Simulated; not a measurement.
`C[Te]C=N`, charge 0, multiplicity 1.

Task: Give a relaxed structure at PBE0-D4/def2-TZVP (the Gaussian-basis code of the program). (Estimate.)

Result: Computed: 
Cartesian coordinates in Å:
```
C 1.389 -0.097 1.069
Te -0.661 -0.698 1.157
C -1.106 0.037 -0.761
N -2.262 -0.063 -1.248
H 1.844 -0.393 2.014
H 1.456 0.983 0.959
H 1.893 -0.608 0.251
H -0.241 0.497 -1.258
H -2.312 0.342 -2.183
```
Point group Cs.
This is one stationary point; other conformers may exist.

Wall-clock time of a run on this molecule (9 atoms): PBE0-D4/def2-TZVP relaxation, 38 s. It ran on 4 threads of Arm Neoverse V2. The host was shared, and the program was a development build.
